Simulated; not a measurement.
Nudged elastic band run: B16CN16O

Input:

```yaml
crystal:
  lattice:
    - [10.04, 0.0, 0.0]
    - [-5.02, 8.694895, 0.0]
    - [0.0, 0.0, 13.0]
  atoms:
    - { symbol: B, position: [0.00027702, -0.00141391, 0.07016008] }
    - { symbol: "N", position: [0.16694186, 0.08192568, 0.07017914] }
    - { symbol: B, position: [0.00024927, 0.24864983, 0.06996211] }
    - { symbol: "N", position: [0.16693634, 0.33192428, 0.07002444] }
    - { symbol: B, position: [0.00023302, 0.49854715, 0.06991435] }
    - { symbol: "N", position: [0.16693465, 0.58192178, 0.06997532] }
    - { symbol: B, position: [0.00025705, 0.74855444, 0.07010154] }
    - { symbol: "N", position: [0.16694406, 0.83192961, 0.07012263] }
    - { symbol: B, position: [0.2502558, -0.00142041, 0.07015724] }
    - { symbol: "N", position: [0.41694542, 0.08192249, 0.0701642] }
    - { symbol: B, position: [0.2502784, 0.24861208, 0.07009522] }
    - { symbol: "N", position: [0.41694488, 0.33192413, 0.07005747] }
    - { symbol: B, position: [0.25026036, 0.49859278, 0.06999783] }
    - { symbol: "N", position: [0.41694181, 0.5819229, 0.07001284] }
    - { symbol: B, position: [0.25023211, 0.74855165, 0.07003673] }
    - { symbol: "N", position: [0.41693154, 0.83191288, 0.06998305] }
    - { symbol: B, position: [0.50023711, -0.00143835, 0.06993523] }
    - { symbol: "N", position: [0.66692204, 0.08188986, 0.07000595] }
    - { symbol: B, position: [0.50034533, 0.24864506, 0.07000438] }
    - { symbol: "N", position: [0.66694159, 0.33192504, 0.06974159] }
    - { symbol: B, position: [0.50028953, 0.49859639, 0.07003004] }
    - { symbol: "N", position: [0.66694694, 0.58192041, 0.07004252] }
    - { symbol: B, position: [0.50026321, 0.74856581, 0.06999678] }
    - { symbol: "N", position: [0.66694262, 0.83191492, 0.0700264] }
    - { symbol: B, position: [0.75029463, -0.00142872, 0.06992801] }
    - { symbol: "N", position: [0.91693678, 0.08192431, 0.07013744] }
    - { symbol: B, position: [0.75035828, 0.24871833, 0.07010947] }
    - { symbol: "N", position: [0.91695082, 0.33193343, 0.06957994] }
    - { symbol: B, position: [0.75028623, 0.49855934, 0.06998255] }
    - { symbol: "N", position: [0.91694689, 0.58193459, 0.06997732] }
    - { symbol: B, position: [0.75028172, 0.7485574, 0.07007644] }
    - { symbol: "N", position: [0.91694439, 0.83193018, 0.07014732] }
    - { symbol: C, position: [0.71028335, 0.17406089, 0.32217722] }
    - { symbol: O, position: [0.64177874, 0.06750574, 0.37100412] }
basis:
  ecutwfc: 420.0
kpoints:
  mp_grid: { grid: [1, 1, 1] }
hamiltonian:
  xc: pbesol
scf:
  occupations: { method: gaussian, width: 0.05 }
  lower_state_search: "off"
neb:
  images: 5
  f_tol: 0.05
  initial_path: idpp
  max_iterations: 80
  final_atoms:
    - { symbol: B, position: [-0.00750103, 0.00020737, 0.06660624] }
    - { symbol: "N", position: [0.15918845, 0.08351297, 0.0666495] }
    - { symbol: B, position: [-0.00750057, 0.25011524, 0.06661701] }
    - { symbol: "N", position: [0.15918783, 0.33351354, 0.0666876] }
    - { symbol: B, position: [-0.00748506, 0.50016984, 0.06685824] }
    - { symbol: "N", position: [0.15918628, 0.58351303, 0.06685021] }
    - { symbol: B, position: [-0.00748999, 0.75019284, 0.06684398] }
    - { symbol: "N", position: [0.15918542, 0.83351212, 0.06679778] }
    - { symbol: B, position: [0.24248341, 0.00017992, 0.06674392] }
    - { symbol: "N", position: [0.40918417, 0.0835162, 0.06672273] }
    - { symbol: B, position: [0.24249544, 0.2501648, 0.06669815] }
    - { symbol: "N", position: [0.40919244, 0.33351752, 0.06677335] }
    - { symbol: B, position: [0.24249513, 0.50014857, 0.06680994] }
    - { symbol: "N", position: [0.40918792, 0.58351406, 0.06685248] }
    - { symbol: B, position: [0.24247822, 0.75016233, 0.06687144] }
    - { symbol: "N", position: [0.40919331, 0.83352127, 0.06691578] }
    - { symbol: B, position: [0.49248325, 0.00018473, 0.06671946] }
    - { symbol: "N", position: [0.65917179, 0.08351232, 0.06681509] }
    - { symbol: B, position: [0.49251578, 0.25019343, 0.06677358] }
    - { symbol: "N", position: [0.65919296, 0.33351805, 0.06686247] }
    - { symbol: B, position: [0.49252572, 0.50017585, 0.06684963] }
    - { symbol: "N", position: [0.65919359, 0.58352231, 0.06693013] }
    - { symbol: B, position: [0.49252402, 0.75016483, 0.06686118] }
    - { symbol: "N", position: [0.65918376, 0.83352126, 0.06695501] }
    - { symbol: B, position: [0.74267767, 0.00023785, 0.06688209] }
    - { symbol: "N", position: [0.90922431, 0.08352846, 0.06617846] }
    - { symbol: B, position: [0.74257014, 0.25023177, 0.06679977] }
    - { symbol: "N", position: [0.90918475, 0.33351095, 0.06679249] }
    - { symbol: B, position: [0.74253605, 0.50020022, 0.06689322] }
    - { symbol: "N", position: [0.90918711, 0.58351262, 0.0668873] }
    - { symbol: B, position: [0.74256456, 0.75019865, 0.06693384] }
    - { symbol: "N", position: [0.90918807, 0.83351282, 0.06679254] }
    - { symbol: C, position: [0.69040551, 0.00061139, 0.31574303] }
    - { symbol: O, position: [0.57663408, -0.03424353, 0.35472474] }
  order_check: true
```

Run as:

```bash
$ dft run input.yaml --threads 2 --pin off --max-ram 5120MiB --backend cpu --events-out ev --progress --plain --runs-dir out
```

Output, in part (warnings, iteration lines):

```
NEB end point (image 0): max|allowed force component| = 1.922e-2 eV/Å (the criterion of neb.relax_end_points is 1.000e-2)
NEB iter   1: max|band force component| = 3.879e0 eV/Å  barrier→ = 0.0971 eV  barrier← = 0.0987 eV  Δτ_max = 0.0498 Å  (56 SCF iters)
NEB iter   2: max|band force component| = 5.052e-2 eV/Å  barrier→ = 0.0009 eV  barrier← = 0.0026 eV  CI = image 3  Δτ_max = 0.0558 Å  (35 SCF iters)
NEB iter   3: max|band force component| = 5.322e-2 eV/Å  barrier→ = 0.0006 eV  barrier← = 0.0023 eV  CI = image 2  Δτ_max = 0.1708 Å  (32 SCF iters)
NEB iter   4: max|band force component| = 3.538e-2 eV/Å  barrier→ = 0.0006 eV  barrier← = 0.0023 eV  CI = image 2  CI's point: of a kind that is not told: the force calls were inconclusive, a negative curvature could not be distinguished from the path's own, the only one lies far off the path, or fixed occupations may fill a level only in part  Δτ_max = 0.0000 Å  (356 SCF iters)
```

It converged. The top lies less than 8 meV above the higher end, about what the thresholds resolve: that end is a shoulder or a very shallow well. By the program's own check the climbing image is of a kind that is not told: the force calls were inconclusive, a negative curvature could not be distinguished from the path's own, the only one lies far off the path, or fixed occupations may fill a level only in part (lowest curvatures found: -0.06 and 0.16 eV/Å²). Limits of this set-up: coarse k mesh, slab without dipole correction, no dispersion correction for a molecule that may bind weakly.

Final band:

| image | path coordinate (Å) | energy (eV) |
| --- | --- | --- |
| 0 | 0.00 | 0.000 |
| 1 | 0.38 | 0.000 |
| 2 | 0.77 | 0.001 |
| 3 | 1.09 | 0.000 |
| 4 | 1.40 | 0.000 |
| 5 | 1.72 | -0.001 |
| 6 | 2.04 | -0.002 |

The run took 2.7 min on 2 threads of Intel(R) Xeon(R) 6975P-C (Granite Rapids), on a shared host, peak memory 1.7 GiB.
